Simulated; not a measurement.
Starting geometry of a relaxation: [H9Si4]+, multiplicity 3.

```xyz
13

Si     2.5001     1.5351    -0.1815
Si     1.2137    -0.4624    -0.1797
Si    -0.8095    -1.3881     0.6789
Si    -2.6506    -0.1851    -0.0442
H      3.8548     1.3323    -0.7411
H      2.5117     2.0591     1.1589
H      1.7302     2.4654    -1.0640
H      1.9047    -1.4067    -1.0895
H     -0.7054    -2.8136     0.2506
H     -0.4951    -1.3584     2.0592
H     -3.8072    -0.4131     0.7603
H     -2.2676     1.2299    -0.1072
H     -2.9798    -0.5944    -1.5008
```
Charge +1, spin multiplicity 3.

Task: Does this structure survive relaxation with PBE0/def2-TZVP, unrestricted as run, and what comes out?

Result: After 55 energy evaluations the energy has fallen by 30.4 kcal/mol and the intended bonds are there. The end point (C1): minimum.

Final geometry:
```xyz
13

Si     2.6180     0.8100     0.3352
Si     0.8214    -0.1246    -0.9884
Si    -0.6531    -0.3128     0.8894
Si    -2.4680    -0.8095    -0.6148
H      3.6864     0.8508    -0.6948
H      2.8709    -0.1513     1.4276
H      2.1705     2.1427     0.7960
H      0.2724     0.7506    -2.0587
H     -0.1855    -1.4337     1.7344
H     -0.8152     0.9545     1.6408
H     -3.4906    -1.2739     0.3594
H     -2.8067     0.4650    -1.2815
H     -2.0205    -1.8679    -1.5448
```

At this level the state lies 47.7 kcal/mol above the end found at multiplicity 1, which is a different isomer: there a hydrogen of the far SiH3 group bridges to the SiH silicon and closes a four-membered Si3H ring. At the end point <S²> = 2.01. On the way the run lingered on a plateau 4.36 kcal/mol above its end. Bonds are judged by distance (1.2 times the sum of covalent radii, 1.32 for bridging hydrogen, 1.5 where pieces are held stiffly; atoms across a flat four-ring of two O, N, S or halogen bridges, and doubly bridged s-block atoms, are not joined).
